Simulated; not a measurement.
```yaml
crystal:
  periodic: [false, false, false]
  atoms:
    - {symbol: I, position_ang: [-0.235819, 0.381793, 2.590381]}
    - {symbol: In, position_ang: [0.013575, -0.015241, -0.005198]}
    - {symbol: I, position_ang: [1.264670, -2.159136, -0.896868]}
    - {symbol: I, position_ang: [-0.986926, 1.732285, -1.708616]}
basis:
  gaussian: {orbitals: def2-mTZVP, fitting: {mean_field: cc-pVTZ-jkfit}}
hamiltonian: {xc: {name: B2GP-PLYP}}
```

```sh
$ dft run in.yaml --threads 4 --pin off --events-out ev --progress --plain --max-ram 10444MiB
```

Problem. How does the program answer? (An estimate is asked.)

Solution. Computed: The input was rejected before any iteration.
```
Functional definition: B2GP-PLYP
Error: <dir> the basis set cc-pVTZ-JKFIT has no functions for I
```
